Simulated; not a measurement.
The numbers below are computed, except where a source is named.
Charge is removed step by step from the 6d level of Hs+, starting from [Rn] 5f14 6d5 7s2. Code: a radial shooting solver on a logarithmic mesh with Libxc functionals. Model: scalar-relativistic Kohn-Sham, PBEsol, spin-unpolarised, spherical densities, finite nucleus; Fermi nuclear charge, rms radius 5.97 fm (estimated from 0.836 A^(1/3) + 0.57 fm).

removed (e)  E - E(0) (eV)  eigenvalue (eV)  E minus straight line (eV)
0                    0.000          -14.192                       0.000
0.1                  1.467          -15.166                      -0.454
0.2                  3.033          -16.151                      -0.810
0.3                  4.697          -17.149                      -1.067
0.4                  6.462          -18.157                      -1.224
0.5                  8.328          -19.177                      -1.280
0.6                 10.297          -20.207                      -1.233
0.7                 12.369          -21.248                      -1.082
0.8                 14.545          -22.299                      -0.828
0.9                 16.828          -23.360                      -0.467
1                   19.216          -24.431                       0.000

Removing the whole electron costs 19.216 eV by Delta-SCF, against 14.192 eV from minus the eigenvalue at the starting occupation. Slater's transition state (half an electron removed) gives 19.177 eV. Integrating minus the eigenvalue over the occupation (Janak's theorem) gives 19.222 eV. In this scalar-relativistic scheme the density is built from large components alone, so the theorem holds only approximately. The mean slope of the eigenvalue, de/dn, is 10.2 eV per electron.

Timing: 11 timed runs behind this needed 0.2 to 0.21 s of wall time each (median 0.21 s), on one thread (processor not recorded).
